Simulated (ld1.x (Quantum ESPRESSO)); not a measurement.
## Pseudopotential generation for U: TM, PBE, scalar-relativistic.

The input file (ld1.x (Quantum ESPRESSO) 7.5):

```
&input
   title='U', zed=92., rel=1, dft='PBE', iswitch=3,
   config='[Rn] 5f3 6d2 7s1 7p0',
   nld=4, rlderiv=3.60, eminld=-5.0, emaxld=5.0, deld=0.02
 /
 &inputp
   pseudotype=2, tm=.true., lloc=1,
   nlcc=.true., new_core_ps=.true.,
   file_pseudopw='U.UPF', file_wfcaegen='ae.wfc', file_wfcncgen='nc.wfc', file_beta='beta', file_chi='chi'
 /
4
6S  1  0   2.00   0.00  1.35  1.35  0.0
6D  3  2   2.00   0.00  3.30  3.30  0.0
5F  4  3   3.00   0.00  1.20  1.20  0.0
6P  2  1   6.00   0.00  1.65  1.65  0.0
 &test
   configts(1)='5f3 6s2 6p6 6d2 7s1 7p0'
 /
```

Command:

```bash
ld1.x < U.in > U.out
```

Resulting log (shortened: banner, matrices, multipoles, cross overlaps and the repeated all-electron block are left out):

```
Program LD1 v.7.5
     --------------------------- All-electron run ----------------------------

     U
     scalar relativistic calculation

     atomic number is 92.00
     dft =PBE   lsd =0 sic =0 latt =0  beta=0.20 tr2=1.0E-14
     Exchange-correlation= PBE
                           (   1   4   3   4   0   0   0)
     mesh =1291 r(mesh) =  99.80432 a.u. xmin = -7.00 dx = 0.01250
     1 Ry =  13.60569312 eV, c = 137.03599908

     n l     nl                  e(Ry)          e(Ha)          e(eV)
     1 0     1S 1( 2.00)     -8533.9363     -4266.9681   -116110.1180
     2 0     2S 1( 2.00)     -1595.5650      -797.7825    -21708.7678
     2 1     2P 1( 6.00)     -1324.5761      -662.2881    -18021.7764
     3 0     3S 1( 2.00)      -402.8081      -201.4040     -5480.4833
     3 1     3P 1( 6.00)      -327.6253      -163.8127     -4457.5699
     4 0     4S 1( 2.00)      -102.6107       -51.3054     -1396.0898
     4 1     4P 1( 6.00)       -78.0664       -39.0332     -1062.1476
     3 2     3D 1(10.00)      -262.6506      -131.3253     -3573.5430
     5 0     5S 1( 2.00)       -22.7482       -11.3741      -309.5048
     5 1     5P 1( 6.00)       -15.1720        -7.5860      -206.4261
     4 2     4D 1(10.00)       -53.4418       -26.7209      -727.1129
     6 0     6S 1( 2.00)        -3.4548        -1.7274       -47.0048
     5 2     5D 1(10.00)        -7.2153        -3.6076       -98.1685
     4 3     4F 1(14.00)       -27.3415       -13.6707      -371.9998
     6 1     6P 1( 6.00)        -1.6511        -0.8256       -22.4649
     5 3     5F 1( 3.00)        -0.1875        -0.0937        -2.5506
     6 2     6D 1( 2.00)        -0.1378        -0.0689        -1.8754
     7 0     7S 1( 1.00)        -0.2877        -0.1438        -3.9139
     7 1     7P 1( 0.00)        -0.0758        -0.0379        -1.0311

     final scf error:  7.5E-15 reached in  30 iterations

     Etot =  -55957.985499 Ry,  -27978.992750 Ha, -761347.178482 eV

     Ekin =   65902.788380 Ry,   32951.394190 Ha,  896653.114652 eV
     Encl = -141745.063224 Ry,  -70872.531612 Ha,-1928539.831930 eV
     Eh   =   20828.062503 Ry,   10414.031251 Ha,  283380.226762 eV
     Exc  =    -943.773158 Ry,    -471.886579 Ha,  -12840.687967 eV

     normalization and overlap integrals

     s(1S/1S) =  1.000000  <r> =   0.0136  <r2> =    0.0003  r(max) =   0.0082
     s(2S/2S) =  1.000000  <r> =   0.0573  <r2> =    0.0039  r(max) =   0.0481
     s(2P/2P) =  1.000000  <r> =   0.0534  <r2> =    0.0035  r(max) =   0.0414
     s(3S/3S) =  1.000000  <r> =   0.1478  <r2> =    0.0250  r(max) =   0.1358
     s(3P/3P) =  1.000000  <r> =   0.1521  <r2> =    0.0269  r(max) =   0.1392
     s(4S/4S) =  1.000000  <r> =   0.3201  <r2> =    0.1156  r(max) =   0.3060
     s(4P/4P) =  1.000000  <r> =   0.3449  <r2> =    0.1350  r(max) =   0.3257
     s(3D/3D) =  1.000000  <r> =   0.1383  <r2> =    0.0224  r(max) =   0.1140
     s(5S/5S) =  1.000000  <r> =   0.6669  <r2> =    0.4968  r(max) =   0.6317
     s(5P/5P) =  1.000000  <r> =   0.7512  <r2> =    0.6331  r(max) =   0.7070
     s(4D/4D) =  1.000000  <r> =   0.3580  <r2> =    0.1474  r(max) =   0.3298
     s(6S/6S) =  1.000000  <r> =   1.4724  <r2> =    2.4221  r(max) =   1.3542
     s(5D/5D) =  1.000000  <r> =   0.8830  <r2> =    0.8853  r(max) =   0.8011
     s(4F/4F) =  1.000000  <r> =   0.3546  <r2> =    0.1472  r(max) =   0.2839
     s(6P/6P) =  1.000000  <r> =   1.8264  <r2> =    3.7594  r(max) =   1.6132
     s(5F/5F) =  1.000000  <r> =   1.5176  <r2> =    2.9647  r(max) =   1.0547
     s(6D/6D) =  1.000000  <r> =   3.4397  <r2> =   14.4577  r(max) =   2.4369
     s(7S/7S) =  1.000000  <r> =   4.1555  <r2> =   19.6010  r(max) =   3.5016
     s(7P/7P) =  1.000000  <r> =   6.4389  <r2> =   47.8906  r(max) =   5.1588

     ------------------------ End of All-electron run ------------------------

     --------------------- Generating NC pseudopotential ---------------------

      Generating local pot.: lloc=1, matching radius rcloc =   1.6500

      Computing core charge for nlcc:

       r > 1.14 : true rho core
      Core charge pseudized with two Bessel functions
      Integrated core pseudo-charge :  28.44

      Wfc   6S  rcut= 1.354  Using Troullier-Martins method

      Wfc   6D  rcut= 3.331  Using Troullier-Martins method

      Wfc   5F  rcut= 1.195  Using Troullier-Martins method

     ------------------- End of pseudopotential generation -------------------

     Computing logarithmic derivative in   3.61279

       Warning: n=3, l=1 expected 1 nodes, found 0
       Setting wfc to zero for this iteration
       (This warning will only be printed once per wavefunction)

     Computing logarithmic derivative in   3.61279
     Computing the partial wave expansion
     R is outside the sphere for l=    0 j= 0.00
       no projector for channel:   1
     R is outside the sphere for l=    2 j= 0.00
     R is outside the sphere for l=    3 j= 0.00

     ---------------------- Testing the pseudopotential ----------------------

     U
     scalar relativistic calculation

     atomic number is 92.00   valence charge is 14.00
     dft =PBE   lsd =0 sic =0 latt =0  beta=0.20 tr2=1.0E-14
     mesh =1291 r(mesh) =  99.80432 xmin = -7.00 dx = 0.01250

     n l     nl             e AE (Ry)        e PS (Ry)    De AE-PS (Ry)
     4 3     5F   1( 3.00)       -0.18746       -0.18733       -0.00013
     1 0     6S   1( 2.00)       -3.45479       -3.45483        0.00004
     2 1     6P   1( 6.00)       -1.65114       -1.65115        0.00001
     3 2     6D   1( 2.00)       -0.13784       -0.13784        0.00000
     2 0     7S   1( 1.00)       -0.28766       -0.29421        0.00655  !
     3 1     7P   1( 0.00)       -0.07578       -0.07578        0.00000

     eps = 8.5E-15  iter = 12

     Etot =  -55957.985499 Ry,  -27978.992750 Ha, -761347.178482 eV
     Etotps =  -181.683058 Ry,     -90.841529 Ha,   -2471.923935 eV

     Ekin =      49.108182 Ry,      24.554091 Ha,     668.150856 eV
     Encl =    -196.617310 Ry,     -98.308655 Ha,   -2675.114779 eV
     Ehrt =      87.568609 Ry,      43.784304 Ha,    1191.431620 eV
     Ecxc =     -95.462761 Ry,     -47.731381 Ha,   -1298.837037 eV
     (Ecc =     -78.698559 Ry,     -39.349279 Ha,   -1070.748437 eV)
     Epseu=     -26.279778 Ry,     -13.139889 Ha,    -357.554596 eV

     ---------------------- End of pseudopotential test ----------------------
```

ld1.x takes every shell without a wave as core, so the model core holds the 7s electrons as well and exchange and correlation see them twice. This cancels in the reference configuration, but the file is broken for other ones, and its errors say nothing about a proper core correction.

Generation and configuration tests took about 5.7 s on one core of a shared server CPU.
